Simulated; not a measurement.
The astatine ion At4+, 81 electrons, occupied as [Hg] 6p1 (the NIST ground configuration). Calculated with a radial shooting solver on a logarithmic mesh with Libxc functionals: Dirac Kohn-Sham, Wu-Cohen GGA, spin-unpolarised, spherical densities, finite nucleus; open shells fill j = l - 1/2 first; Fermi nuclear charge, rms radius 5.5391 fm.

Unscreened Slater integrals over Kohn-Sham orbitals (eV). Large and small components are both included. Empty in this configuration: 6p3/2.

integral          value
F0(6p1/2,6p1/2)  12.036
F0(6p1/2,6s1/2)  12.686
G1(6p1/2,6s1/2)  8.6861
F0(6p1/2,5d5/2)  14.372
G3(6p1/2,5d5/2)  2.0183
F0(6p1/2,5d3/2)  14.445
G1(6p1/2,5d3/2)  2.1513
F0(6p1/2,6p3/2)  11.466
G2(6p1/2,6p3/2)  6.1201
F0(6s1/2,6s1/2)  13.499
F0(6s1/2,5d5/2)  15.759
G2(6s1/2,5d5/2)  3.2732
F0(6s1/2,5d3/2)  15.858
G2(6s1/2,5d3/2)  2.9900
F0(6s1/2,6p3/2)  11.990
G1(6s1/2,6p3/2)  7.3375
F0(5d5/2,5d5/2)  21.781
F2(5d5/2,5d5/2)  11.503
F4(5d5/2,5d5/2)  7.7527
F0(5d5/2,5d3/2)  22.112
F2(5d5/2,5d3/2)  11.666
G2(5d5/2,5d3/2)  11.642
G4(5d5/2,5d3/2)  7.8498
F0(5d5/2,6p3/2)  13.313
F2(5d5/2,6p3/2)  4.5287
G1(5d5/2,6p3/2)  1.5528
G3(5d5/2,6p3/2)  1.4278
F0(5d3/2,5d3/2)  22.463
F2(5d3/2,5d3/2)  11.859
F0(5d3/2,6p3/2)  13.373
F2(5d3/2,6p3/2)  4.4041
G1(5d3/2,6p3/2)  1.3985
G3(5d3/2,6p3/2)  1.3202
F0(6p3/2,6p3/2)  10.997
F2(6p3/2,6p3/2)  6.0779

Time and hardware: the run behind this took 0.17 s of wall time on one thread (processor not recorded).
